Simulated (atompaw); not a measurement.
Pseudopotential generation for Au: PAW (atompaw), PBE, scalar-relativistic.

```json
{
  "Element": "Au (Z = 79)",
  "Generator": "atompaw 4.2.0.5",
  "Type": "PAW",
  "Functional": "PBE",
  "Relativity": "scalar-relativistic",
  "Frozen core": "[Kr] 4d10 4f14",
  "Valence charge": "19",
  "Reference configuration": "5s2 5p6 5d10 6s0.5 6p0 (charge +0.5)",
  "Partial waves": "5s (bound); 6s (bound); 5p (bound); 6p (bound, empty); 5d (bound); 5d channel at 1.2 Ry",
  "Local potential": "troulliermartins scheme with l = 3 at 0.5 Ry, radius 1.65 bohr",
  "Core correction": "smooth core density matched at 1.60 bohr",
  "Augmentation charge": "sinc compensation charge, radius 1.50 bohr; PAW radius 1.70 bohr; waves and projectors: bloechl"
}
```

All-electron outer shells of the reference configuration (PBE, scalar-relativistic, ld1.x):

```json
{"shell": "4d", "level (eV)": "-329.97", "outermost node (bohr)": "0.20", "outermost maximum (bohr)": "0.41"}
{"shell": "5s", "level (eV)": "-112.47", "outermost node (bohr)": "0.48", "outermost maximum (bohr)": "0.84"}
{"shell": "4f", "level (eV)": "-85.19", "outermost node (bohr)": "–", "outermost maximum (bohr)": "0.37"}
{"shell": "5p", "level (eV)": "-63.91", "outermost node (bohr)": "0.52", "outermost maximum (bohr)": "0.96"}
{"shell": "5d", "level (eV)": "-10.96", "outermost node (bohr)": "0.56", "outermost maximum (bohr)": "1.21"}
{"shell": "6s", "level (eV)": "-9.38", "outermost node (bohr)": "1.11", "outermost maximum (bohr)": "2.27"}
{"shell": "6p", "level (eV)": "-3.57", "outermost node (bohr)": "1.32", "outermost maximum (bohr)": "3.26"}
```

What the tests gave:

```
Cutoffs needed                                           : 90 Ry and 120 Ry (the cutoffs (Ry, on a coarse ladder) from which the occupation-weighted sum of valence levels, in a spherical-Bessel basis at the reference potential, stays within 10 and 1 mRy of its value at 400 Ry)
Ghost test                                               : no extra level below or beside the all-electron valence levels (s, p, d, f tested) (spherical-Bessel basis up to 400 Ry, 20 bohr box)
Lowest eigenvalue of the overlap operator                : 0.02 (d channel)
Overlap eigenvalues printed by atompaw (projector basis) : 0.00892, 0.114, 0.349, 0.501, 3.35, 9.35
Share of each valence orbital outside the PAW sphere     : 5s 2 %, 6s 88 %, 5p 6 %, 6p 97 %, 5d 35 %
```

Generation and tests took about 9.3 s on one core of a shared server CPU.
